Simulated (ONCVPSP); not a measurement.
## How hard is this Th ONCV potential?

* Element: thorium
* Generator: ONCVPSP 4.0.1
* Type: optimised norm-conserving Vanderbilt (ONCV)
* Functional: LDA (Perdew-Wang 92)
* Relativity: scalar-relativistic
* Frozen core: [Xe] 4f14 5d10
* Valence charge: 12
* Reference configuration: 6s2 6p6 6d2 7s1 (charge +1)
* Partial waves: 6s+7s: rc 2.50 bohr, ncon 3, nbas 7, qcut 4.8 1/bohr, 2 projectors; 6p: rc 1.75 bohr, ncon 4, nbas 9, qcut 3.8 1/bohr, 1 projector; 6d: rc 3.80 bohr, ncon 4, nbas 8, qcut 3.6 1/bohr, 2 projectors, debl 0.8 Ha; f scattering state at 0.23 Ha: rc 3.65 bohr, ncon 4, nbas 8, qcut 3.5 1/bohr, 2 projectors, debl 2.8 Ha
* Local potential: polynomial inside 1.75 bohr (lpopt 3, dvloc0 -1 Ha)
* Core correction: none

In the f channel the program set the typed energies aside and used -0.369, 2.431 Ha.

Q: For each optimised wave give the share of its norm inside rc, the residual kinetic energy above qcut (Ha) and the cutoffs (Ha) for errors of 10, 1, 0.1 and 0.01 mHa per electron.

A:

| wave | norm inside rc | residual KE | 10 mHa | 1 mHa | 0.1 mHa | 0.01 mHa |
| --- | --- | --- | --- | --- | --- | --- |
| 6s | 0.964 | 2.4e-06 | 5.4 | 7.8 | 9.2 | 11.0 |
| 7s | 0.118 | 4.4e-06 | 4.8 | 7.7 | 9.5 | 11.4 |
| 6p | 0.452 | 1.5e-02 | 8.3 | 54.3 | 86.9 | 106.7 |
| 6d | 0.807 | 1.7e-06 | 3.2 | 4.3 | 5.1 | 5.9 |
| d projector 2 | 0.204 | 5.0e-06 | 3.4 | 4.6 | 5.5 | 6.5 |
| f projector 1 | 0.981 | 7.0e-03 | 5.9 | 17.3 | 21.3 | 32.2 |
| f projector 2 | 0.249 | 6.7e-02 | 21.6 | 26.4 | 34.6 | 53.2 |

The occupied waves need 54 Ha and 87 Ha for 1 and 0.1 mHa. Note: no bound ghost flagged; GHOST(+) flagged for s at 37.7 eV, f at 62.6 eV. Its largest configuration-test error is +825 meV.

Timing: the ONCVPSP run behind this took 11 s of wall time on one thread (processor not recorded).
